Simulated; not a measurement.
The numbers below are computed, except where a source is named.
Spin polarisation of the 6p5 shell in At. Start: [Hg] 6p(up 2.5, down 2.5); electrons of 6p are moved from spin down to spin up, other shells keep equal spins. Code: a radial shooting solver on a logarithmic mesh with Libxc functionals. Model: scalar-relativistic Kohn-Sham, PBE, spin-polarised, spherical densities, finite nucleus; Fermi nuclear charge, rms radius of each element as measured or else 0.836 A^(1/3) + 0.57 fm.

| moment (Bohr magnetons) | E - E(0) (eV) | e(6p up) (eV) | e(6p down) (eV) | 6s down minus up (eV) |
|---|---|---|---|---|
| 0 | 0.000 | -6.669 | -6.669 | 0.000 |
| 0.25 | -0.009 | -6.740 | -6.595 | 0.130 |
| 0.5 | -0.036 | -6.809 | -6.518 | 0.260 |
| 0.75 | -0.082 | -6.875 | -6.437 | 0.390 |
| 1 | -0.146 | -6.938 | -6.354 | 0.521 |

At moment 1 the spin-polarisation energy is -0.146 eV and the 6p exchange splitting 0.583 eV, that is 0.583 eV per Bohr magneton; E = -I m^2/4 would give I = 0.583 eV.

Time and hardware: 5 timed runs behind this needed 0.29 s of wall time each, on one thread (processor not recorded).
